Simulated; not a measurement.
Reactions of `[OH][Zr]([F])([F])[SeH]`.

Calculated with an electronic-structure code (gas phase, PBE0-D4/def2-TZVP geometries, no zero-point term in ΔE). CCSD(T)/CBS adds triple-zeta CCSD(T) − MP2 to the extrapolated MP2 energy (def2 sets, frozen cores). This one scheme is used for every species. DFT in def2-TZVPP. B3LYP here is the variant with VWN-RPA as its local correlation; programs differ in this. def2 core potentials past Kr. For Br, Se, Zr outer-core shells are correlated without core-valence functions, which leaves a few kJ/mol of doubt a bond. Scalar relativity is left out up to krypton. One conformer a species, not always the lowest.

```json
{"reaction": "`[OH][Zr]([F])([F])[SeH]` + H–F → `[F][Zr]([F])([F])[SeH]` + H₂O", "PBE0-D4 (kJ/mol)": "-40", "ωB97M-V (kJ/mol)": "-41", "B3LYP-D4 (kJ/mol)": "-41", "MP2/CBS(def2) (kJ/mol)": "-32"}
{"reaction": "`[OH][Zr]([F])([F])[SeH]` + CH₄ → `[CH3][Zr]([OH])([F])[F]` + H₂Se", "PBE0-D4 (kJ/mol)": "150", "ωB97M-V (kJ/mol)": "145", "B3LYP-D4 (kJ/mol)": "149", "MP2/CBS(def2) (kJ/mol)": "156"}
{"reaction": "`[OH][Zr]([F])([F])[SeH]` + NH₃ → `[NH2][Zr]([OH])([F])[F]` + H₂Se", "PBE0-D4 (kJ/mol)": "44", "ωB97M-V (kJ/mol)": "37", "B3LYP-D4 (kJ/mol)": "37", "MP2/CBS(def2) (kJ/mol)": "46"}
{"reaction": "`[OH][Zr]([F])([F])[SeH]` + H₂S → `[OH][Zr]([F])([F])[SH]` + H₂Se", "PBE0-D4 (kJ/mol)": "9", "ωB97M-V (kJ/mol)": "9", "B3LYP-D4 (kJ/mol)": "9", "MP2/CBS(def2) (kJ/mol)": "13"}
{"reaction": "`[OH][Zr]([F])([F])[SeH]` + H–F → `[OH][Zr]([F])([F])[F]` + H₂Se", "PBE0-D4 (kJ/mol)": "-74", "ωB97M-V (kJ/mol)": "-84", "B3LYP-D4 (kJ/mol)": "-83", "MP2/CBS(def2) (kJ/mol)": "-65"}
{"reaction": "`[OH][Zr]([F])([F])[SeH]` + HCl → `[OH][Zr]([F])([Cl])[SeH]` + H–F", "PBE0-D4 (kJ/mol)": "11", "ωB97M-V (kJ/mol)": "19", "B3LYP-D4 (kJ/mol)": "17", "MP2/CBS(def2) (kJ/mol)": "2"}
{"reaction": "`[OH][Zr]([F])([F])[SeH]` + H₂O → `[OH][Zr]([OH])([F])[SeH]` + H–F", "PBE0-D4 (kJ/mol)": "47", "ωB97M-V (kJ/mol)": "47", "B3LYP-D4 (kJ/mol)": "48", "MP2/CBS(def2) (kJ/mol)": "39"}
{"reaction": "`[OH][Zr]([F])([F])[SeH]` + H₂O → `[OH][Zr]([OH])([F])[F]` + H₂Se", "PBE0-D4 (kJ/mol)": "-24", "ωB97M-V (kJ/mol)": "-34", "B3LYP-D4 (kJ/mol)": "-33", "MP2/CBS(def2) (kJ/mol)": "-23"}
{"reaction": "`[OH][Zr]([F])([F])[SeH]` + HCl → `[F][Zr]([F])([Cl])[SeH]` + H₂O", "PBE0-D4 (kJ/mol)": "-27", "ωB97M-V (kJ/mol)": "-20", "B3LYP-D4 (kJ/mol)": "-22", "MP2/CBS(def2) (kJ/mol)": "-27"}
{"reaction": "`[OH][Zr]([F])([F])[SeH]` + HBr → `[OH][Zr]([F])([F])[Br]` + H₂Se", "PBE0-D4 (kJ/mol)": "-62", "ωB97M-V (kJ/mol)": "-65", "B3LYP-D4 (kJ/mol)": "-63", "MP2/CBS(def2) (kJ/mol)": "-62"}
```

Problem. Give the CCSD(T)/CBS values in the same order. (Estimate.)

Solution. Computed: -35, 148, 42, 12, -71, 8, 42, -26, -25, -62 kJ/mol.

Largest T1 diagnostic: 0.017, for `[OH][Zr]([F])([F])[SH]`.

Wall times of runs on species here (2 to 9 atoms): PBE0-D4/def2-TZVPP single point (19 runs), 0.15 to 8 s each on 2 to 4 threads; B3LYP-D4/def2-TZVPP single point (19 runs), 0.25 to 15 s each on 2 to 4 threads; B97M-V/def2-TZVPP single point (17 runs), 0.45 to 14 s each on 2 to 4 threads; CCSD(T)/def2-TZVPP single point (19 runs), 0.25 s to 7.6 min each on 2 to 4 threads, plus one NVIDIA H100 GPU for 3 of the runs; PBE0-D4/def2-TZVP relaxation (19 runs), 0.6 s to 1.9 min each on 2 to 4 threads, plus one NVIDIA H100 GPU for 3 of the runs; PBE0-D4/def2-TZVP vibrational analysis (17 runs), 0.8 s to 2.7 min each on 2 to 4 threads, plus one NVIDIA H100 GPU for one of the runs. They ran on various AMD EPYC, Arm Neoverse and Intel Xeon processors (where recorded). Some hosts and some GPUs were shared, and the program was a development build.
